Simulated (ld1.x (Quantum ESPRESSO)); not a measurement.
# plutonium (Pu): ultrasoft pseudisation with PBEsol, scalar-relativistic reference atom.

```
Element                 : Pu
Generator               : ld1.x (Quantum ESPRESSO) 7.5
Type                    : ultrasoft
Functional              : PBEsol
Relativity              : scalar-relativistic
Frozen core             : [Xe] 4f14 5d10
Valence charge          : 16
Reference configuration : 5f6 6s2 6p6 6d0 7s2 7p0
Partial waves           : 6s (bound): rcut 2.15, rcutus 2.75 bohr; 7s (bound): rcut 2.15, rcutus 2.75 bohr; 6p (bound): rcut 2.30, rcutus 2.45 bohr; 7p (bound, empty): rcut 2.30, rcutus 2.45 bohr; 6d (bound, empty): rcut 2.80, rcutus 3.30 bohr; 6d channel at 0.2 Ry: rcut 2.80, rcutus 3.30 bohr; 5f (bound): rcut 1.80, rcutus 1.95 bohr; 5f channel at 0.3 Ry: rcut 1.80, rcutus 1.95 bohr
Local potential         : all-electron potential smoothed inside 2.05 bohr (lloc = -2)
Core correction         : a·sin(br)/r model core, default radius (core density twice the valence density)
Augmentation charge     : PSQ, inside the norm-conserving radii
```

All-electron outer shells of the reference configuration (PBEsol, scalar-relativistic, ld1.x):

```tsv
shell	level (eV)	outermost node (bohr)	outermost maximum (bohr)
5p	-222.92	0.39	0.67
5d	-105.93	0.41	0.76
6s	-49.08	0.75	1.29
6p	-22.41	0.85	1.56
7s	-3.88	1.69	3.47
5f	-2.00	0.42	0.99
6d	-1.34	1.03	2.48
7p	-0.93	2.18	5.11
```

(1) Estimate the cutoffs (Ry, on a coarse ladder) from which the occupation-weighted sum of valence levels, in a spherical-Bessel basis at the reference potential, stays within 10 and 1 mRy of its value at 400 Ry.

(2) Does the potential have ghost states?

(3) Is the overlap operator S = 1 + Σ q|β⟩⟨β| positive definite (Bessel basis up to 400 Ry)?

(4) Which valence shell sets the plane-wave cutoff?

Answers

(1) 35 Ry and 60 Ry.

(2) No extra level below or beside the all-electron valence levels (s, p, d, f tested).

(3) Yes: its lowest eigenvalue is 0.07 (p channel).

(4) 5f: its level needs 40 Ry to come within 1 mRy, against 15 Ry for 7s.

Its largest configuration-test error is -13 meV (5f6 6s2 6p6 6d0 7s0 7p0). Test run stopped at test 3 of 7 (negative rho).

Run time: the calculation behind this took 2.9 s (wall time) on one thread (processor not recorded).
